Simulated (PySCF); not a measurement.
## Finite-field polarisability of Sc⁺ (scandium, charge +1)

[Ar] 3d1 4s1, high-spin 3D determinant. Computed with PySCF 2.14 in aug-cc-pVDZ (7s6p4d2f, 59 functions), with the non-relativistic Hamiltonian (point nucleus). Frozen: [Ar]. Energy changes in a uniform field (μhartree):

```
axis  F (au)        HF       MP2      CCSD   CCSD(T)
   x  0.0016   -97.152   -95.747   -96.417   -96.417
   x  0.0032  -388.673  -383.084  -385.814  -385.814
   z  0.0016  -102.775   -99.392   -97.278   -97.278
   z  0.0032  -411.302  -397.863  -389.551  -389.551
```

By symmetry the remaining axis equals x.

Problem. Derive α along x at CCSD(T) from the two fields.

Solution. With ΔE = −αF²/2 − γF⁴/24, α = −(16 ΔE(F) − ΔE(2F))/(6F²) = 75.32 bohr³.

Problem. And the mean polarisability at each level?

Solution. The components xx, yy, zz at CCSD(T) are 75.32, 75.32, 75.97, the third axis being equal by symmetry to one of the two computed. Means: HF 77.36, MP2 75.74, CCSD 75.53, CCSD(T) 75.53 bohr³.

A double-zeta set is small for polarisabilities.
